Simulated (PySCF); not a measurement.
## `ClC1=C=CCCCCC1`, C₈H₁₁Cl

Geometry:
```tsv
atom	x (Å)	y (Å)	z (Å)
Cl1	1.242	2.340	1.980
C2	0.954	1.957	0.300
C3	-0.183	2.246	-0.282
C4	-1.319	2.040	-0.904
C5	-1.988	0.694	-0.765
C6	-1.123	-0.369	-0.090
C7	0.165	-0.768	-0.849
C8	1.515	-0.410	-0.209
C9	1.957	1.052	-0.358
H10	-1.780	2.795	-1.552
H11	-2.941	0.807	-0.218
H12	-2.272	0.357	-1.780
H13	-1.751	-1.263	0.044
H14	-0.868	-0.031	0.929
H15	0.158	-1.861	-0.981
H16	0.134	-0.354	-1.873
H17	2.296	-1.045	-0.659
H18	1.493	-0.668	0.864
H19	2.954	1.200	0.083
H20	2.023	1.312	-1.426
```

Method: TDDFT CAM-B3LYP/aug-cc-pVDZ circular dichroism and optical rotation, one conformer, gas phase in PySCF. Geometry: PBE0-D3(BJ)/def2-SVP.

No stereocentre is labelled: unless the shape is locked (an allene, a helicene, a hindered biaryl), the mirror image is equally populated and a measured rotation or CD is zero.

(1) Give the optical rotatory dispersion at 633, 589.3, 546, 436, 405, 365, 355 nm.

(2) And for the mirror image at 589.3 nm?

(3) What is the molar rotation [Φ] = [α]·M/100 of the geometry above at 589.3 nm?

## Answers

(1) [α] in deg dm⁻¹ (g/mL)⁻¹:
| λ (nm) | origin-invariant length gauge | modified velocity gauge | length gauge (centre of mass) | isotropic polarisability (au) |
| --- | --- | --- | --- | --- |
| 633 | -392.6 | -403.2 | -390.9 | 112.3 |
| 589.3 | -467.0 | -479.5 | -464.9 | 112.8 |
| 546 | -565.3 | -580.1 | -562.6 | 113.5 |
| 436 | -1044.0 | -1069.3 | -1038.7 | 116.3 |
| 405 | -1307.4 | -1337.9 | -1300.5 | 117.6 |
| 365 | -1853.2 | -1892.9 | -1842.9 | 119.9 |
| 355 | -2051.1 | -2093.9 | -2039.6 | 120.7 |

(2) +467.0 deg dm⁻¹ (g/mL)⁻¹ (origin-invariant length gauge): the same size and the opposite sign.

(3) With M = 142.63 g/mol, -666.1 deg cm² dmol⁻¹ (origin-invariant length gauge).

The first excitation lies at 4.92 eV (252 nm) with R = -13.3 × 10⁻⁴⁰ esu² cm² (velocity form).

The PySCF run behind this (20 atoms in its input) needed 3.5 min on one thread of Arm Neoverse V2, with a peak memory of 1.5 GiB. The host was shared with other jobs.
